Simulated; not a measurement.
Spin states of [Cl3Ge]+, started from a rough xTB geometry. Each multiplicity (1, 3) was relaxed separately from this start (or a copy with other small noise):

```xyz
4

Cl    -1.4959    -1.3745     0.0412
Ge    -0.0153     0.0013     0.0053
Cl    -0.4657     1.9686    -0.0464
Cl     1.9769    -0.5953    -0.0001
```

Charge 1. Energies are electronic, without zero-point terms. Only these multiplicities were tried. The multiplicity alone is fixed; the spatial state is the one that the search reached.

Results with PBE0/def2-TZVP (unrestricted):

| state | ΔE (kcal/mol) | <S²> | point group | bonding | Hessian |
|---|---|---|---|---|---|
| singlet | 0.0 | 0.00 | D3h | same bonds | minimum |
| triplet | 59.3 | 2.01 | Cs | same bonds | not tested (no Hessian) |

- singlet: Distances (Å): Cl1–Ge2 2.045, Ge2–Cl3 2.045, Ge2–Cl4 2.045; angles (°): Cl1–Ge2–Cl3 120.0, Cl1–Ge2–Cl4 120.0, Cl3–Ge2–Cl4 120.0.
- triplet: Bond lengths (Å): Cl1–Ge2 2.089, Ge2–Cl3 2.225, Ge2–Cl4 2.225; angles (°): Cl1–Ge2–Cl3 114.5, Cl1–Ge2–Cl4 114.5, Cl3–Ge2–Cl4 74.2.
